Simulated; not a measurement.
Born–Oppenheimer molecular dynamics of C₂H₄Al₂ (8 atoms, charge 0, multiplicity 1). It starts from a relaxed structure.

Method: RKS B3LYP/STO-3G.

| Property | Result |
| --- | --- |
| ensemble | NVT, Nosé–Hoover chain |
| time step | 0.5 fs |
| steps asked | 250 |
| set temperature | 400 K |
| thermostat | time constant 50 fs, chain length 5 |
| temperature schedule | 62 steps to 400 K, then 188 steps to 10 K |
| seed | 991724 |

Frames 10 fs apart, positions in Å, forces in eV/Å.

Velocities at 5 fs (Å/ps):

```
Al -1.05 3.65 0.33
C -4.67 -2.67 -0.23
C -1.71 -1.56 4.81
Al 3.70 -1.27 -0.83
H 2.61 -9.57 -23.32
H 16.94 9.05 1.37
H -11.42 -14.64 -21.07
H -3.03 2.03 1.72
```

```xyz
8
Properties=species:S:1:pos:R:3:forces:R:3 time_fs=5 energy_less_start_eV=0.138 T=223
Al -0.952 1.504 -0.311 0.62 -0.84 0.63
C -0.022 -0.130 0.012 0.65 0.03 0.57
C 1.323 -0.505 0.239 0.07 1.31 -1.22
Al 0.282 -1.901 0.292 -0.86 -0.87 0.26
H -1.208 1.808 -1.730 -0.33 0.42 -0.56
H -1.422 2.319 0.868 -0.06 0.04 -0.22
H 2.217 0.130 0.045 -0.14 -0.09 0.57
H -0.135 -3.323 0.474 0.05 -0.01 -0.02
8
Properties=species:S:1:pos:R:3:forces:R:3 time_fs=15 energy_less_start_eV=0.108 T=268
Al -0.951 1.524 -0.317 0.81 -0.97 0.90
C -0.045 -0.148 0.034 -0.08 0.53 0.19
C 1.296 -0.480 0.234 0.69 0.32 -0.71
Al 0.301 -1.929 0.289 -0.68 -0.15 0.20
H -1.263 1.824 -1.720 -0.33 0.31 -0.74
H -1.312 2.462 0.812 -0.06 -0.09 -0.16
H 2.224 0.126 0.104 -0.45 0.07 0.36
H -0.140 -3.343 0.479 0.09 -0.02 -0.04
8
Properties=species:S:1:pos:R:3:forces:R:3 time_fs=25 energy_less_start_eV=0.237 T=118
Al -0.929 1.518 -0.320 -0.49 0.42 -0.48
C -0.065 -0.141 0.071 -0.07 -0.66 -0.66
C 1.288 -0.439 0.186 -0.17 -0.46 1.33
Al 0.299 -1.958 0.292 0.16 1.82 -0.32
H -1.448 1.945 -1.713 0.45 -0.60 0.57
H -1.257 2.574 0.703 0.12 -0.18 0.27
H 2.110 0.289 0.407 -0.08 -0.36 -0.69
H -0.071 -3.397 0.451 0.08 0.02 -0.01
8
Properties=species:S:1:pos:R:3:forces:R:3 time_fs=35 energy_less_start_eV=0.083 T=343
Al -0.913 1.515 -0.318 -0.49 -0.47 -0.72
C -0.095 -0.169 0.064 -0.19 0.34 -0.27
C 1.260 -0.440 0.217 0.63 0.48 0.26
Al 0.299 -1.934 0.285 -0.01 0.13 -0.05
H -1.480 1.760 -1.739 0.39 -0.04 0.85
H -1.102 2.536 0.764 0.00 0.13 0.02
H 2.083 0.325 0.236 -0.30 -0.58 -0.10
H 0.079 -3.405 0.410 -0.03 0.01 0.02
8
Properties=species:S:1:pos:R:3:forces:R:3 time_fs=45 energy_less_start_eV=0.304 T=91
Al -0.903 1.495 -0.313 0.25 -0.41 0.59
C -0.129 -0.176 0.037 0.83 0.53 0.67
C 1.240 -0.436 0.266 0.49 0.51 -1.49
Al 0.299 -1.903 0.277 -0.34 -1.58 0.39
H -1.420 1.642 -1.673 -0.49 0.54 -0.83
H -0.918 2.517 0.787 -0.16 0.17 -0.13
H 2.117 0.191 -0.018 -0.37 0.25 0.79
H 0.205 -3.389 0.382 -0.20 0.00 0.01
8
Properties=species:S:1:pos:R:3:forces:R:3 time_fs=55 energy_less_start_eV=0.140 T=347
Al -0.898 1.469 -0.314 -0.16 1.44 0.62
C -0.110 -0.157 0.052 -0.16 -0.83 -0.03
C 1.238 -0.410 0.228 1.16 0.40 0.34
Al 0.289 -1.914 0.280 0.14 -0.10 -0.09
H -1.489 1.833 -1.612 -0.34 -0.08 -0.75
H -0.851 2.609 0.686 -0.06 -0.31 -0.01
H 2.066 0.355 0.263 -0.48 -0.58 -0.13
H 0.162 -3.399 0.373 -0.11 0.05 0.05
8
Properties=species:S:1:pos:R:3:forces:R:3 time_fs=65 energy_less_start_eV=0.316 T=156
Al -0.907 1.484 -0.319 -0.69 0.82 -0.50
C -0.094 -0.184 0.065 -0.33 0.59 -0.87
C 1.277 -0.390 0.208 -0.55 -0.74 1.56
Al 0.285 -1.931 0.280 0.92 0.67 -0.24
H -1.631 1.878 -1.645 0.58 -0.59 0.84
H -0.829 2.611 0.686 0.01 -0.15 0.00
H 2.005 0.423 0.485 0.01 -0.59 -0.83
H 0.012 -3.392 0.409 0.07 0.00 0.04
8
Properties=species:S:1:pos:R:3:forces:R:3 time_fs=75 energy_less_start_eV=0.175 T=380
Al -0.924 1.518 -0.318 -0.17 -1.21 -0.94
C -0.096 -0.175 0.023 0.73 0.59 0.32
C 1.265 -0.443 0.280 0.34 0.63 -0.94
Al 0.309 -1.929 0.274 -0.45 -0.27 0.27
H -1.684 1.627 -1.658 0.34 0.31 0.78
H -0.819 2.553 0.743 -0.16 0.46 0.11
H 2.151 0.252 0.160 -0.74 -0.45 0.45
H -0.084 -3.354 0.474 0.11 -0.06 -0.05
8
Properties=species:S:1:pos:R:3:forces:R:3 time_fs=85 energy_less_start_eV=0.306 T=226
Al -0.938 1.524 -0.319 0.64 -0.52 0.70
C -0.056 -0.126 -0.003 -0.13 -0.74 0.66
C 1.248 -0.485 0.301 2.47 1.47 -1.32
Al 0.318 -1.935 0.276 -1.80 -0.56 0.23
H -1.729 1.647 -1.533 -0.65 0.22 -1.02
H -0.948 2.631 0.692 0.01 0.01 0.10
H 2.198 0.077 0.100 -0.55 0.13 0.73
H -0.091 -3.353 0.500 0.03 -0.02 -0.09
8
Properties=species:S:1:pos:R:3:forces:R:3 time_fs=95 energy_less_start_eV=0.229 T=320
Al -0.950 1.517 -0.323 0.15 0.15 1.05
C -0.006 -0.129 0.016 0.18 -0.37 -0.30
C 1.334 -0.461 0.243 -0.37 -0.24 1.14
Al 0.276 -1.947 0.283 0.44 1.62 -0.32
H -1.804 1.757 -1.508 -0.14 -0.23 -0.68
H -1.072 2.674 0.670 0.28 -0.52 -0.10
H 2.190 0.237 0.504 -0.58 -0.55 -0.76
H -0.069 -3.395 0.454 0.04 0.11 -0.01
8
Properties=species:S:1:pos:R:3:forces:R:3 time_fs=105 energy_less_start_eV=0.247 T=278
Al -0.963 1.503 -0.317 0.19 -0.87 -0.55
C 0.040 -0.148 0.015 -1.17 1.52 -0.62
C 1.370 -0.476 0.246 -0.23 0.21 1.00
Al 0.247 -1.913 0.282 1.02 0.19 -0.18
H -1.753 1.659 -1.660 0.61 -0.04 1.08
H -1.016 2.559 0.766 -0.12 -0.06 -0.21
H 2.166 0.307 0.458 -0.27 -0.93 -0.58
H -0.019 -3.376 0.400 -0.03 -0.02 0.06
8
Properties=species:S:1:pos:R:3:forces:R:3 time_fs=115 energy_less_start_eV=0.219 T=232
Al -0.955 1.461 -0.305 -0.01 0.02 -1.28
C 0.029 -0.087 -0.016 0.93 -0.83 0.90
C 1.341 -0.506 0.297 0.66 1.23 -1.50
Al 0.248 -1.871 0.275 -0.53 -0.88 0.21
H -1.631 1.600 -1.669 0.06 0.12 0.57
H -1.050 2.462 0.778 -0.26 0.42 0.37
H 2.296 0.059 0.096 -0.69 -0.06 0.71
H -0.003 -3.336 0.393 -0.18 -0.02 0.02
```

Of the whole run (125 fs, mean temperature of the second half 275 K): The conserved energy stayed within 0.17 meV per atom of its start (net change 0.082 meV per atom), so the integration is sound. The schedule's set-point averaged 140 K over the second half and the system 275 K, so it lags behind the ramp. A run of 0.12 ps of so small a system gives no equilibrium averages. Limits of this set-up: minimal basis.

Time of the run: 4.4 min on 1 thread of Arm Neoverse V1, with other jobs on the host, peak memory 0.079 GiB.
